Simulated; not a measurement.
Energy difference R1 + R2 → P1, each structure at its B3LYP-D3(BJ)/def2-TZVP stationary point, reached from a drawn start (curvature not checked).
R1: H2O (SMILES O), charge 0, multiplicity 1.
P1, Ge2H8O2 (SMILES O.[GeH3][O][GeH3]) (charge 0, multiplicity 1, Z-matrix in Å and degrees):
```
O
Ge 1 1.7960
Ge 1 1.7961 2 127.11
H 3 1.5320 1 105.12 2 177.81
H 2 1.5320 1 105.11 3 -179.74
H 3 1.5389 4 112.22 1 -117.98
H 2 1.5391 5 112.19 1 117.97
H 2 1.5405 5 111.99 7 124.99
H 3 1.5407 4 111.99 6 -125.00
H 1 1.8692 2 111.77 5 39.01
O 10 0.9726 1 172.01 2 80.22
H 11 0.9616 10 105.56 1 173.35
```
R2, Ge2H6O (SMILES [GeH3][O][GeH3]) (charge 0, multiplicity 1):
```xyz
9

O      0.36605    -0.73971     0.00000
Ge    -1.41710    -0.75490     0.00000
H     -1.81449    -2.23729     0.00000
H     -1.93208    -0.03428    -1.26263
H     -1.93208    -0.03428     1.26263
Ge     1.45934     0.66975     0.00000
H      0.62088     1.96606     0.00000
H      2.32479     0.58233    -1.26827
H      2.32479     0.58233     1.26827
```

P less R. No zero-point or thermal terms; no spin–orbit coupling. One arrangement of each flexible species, with no search for the lowest. No counterpoise correction.

Frozen-core correlation throughout. In cc and def2 sets filled d and f shells under p-block atoms count as core. CBS(a, b) extrapolates the correlation energy as X⁻³ and adds the Hartree–Fock energy of set b.

Programs: an electronic-structure code. Each number belongs to the level named beside it.

Estimate the reaction energy that SCS-MP2/aug-cc-pVDZ returns for this input.

-265 meV

Give the reaction energy at the level SCS-MP2/aug-cc-pVTZ.

-233 meV

Estimate the reaction energy that MP2/CBS(aug-cc-pVTZ, aug-cc-pVQZ) + ΔCCSD(T)/aug-cc-pVTZ returns for this input.

-249 meV
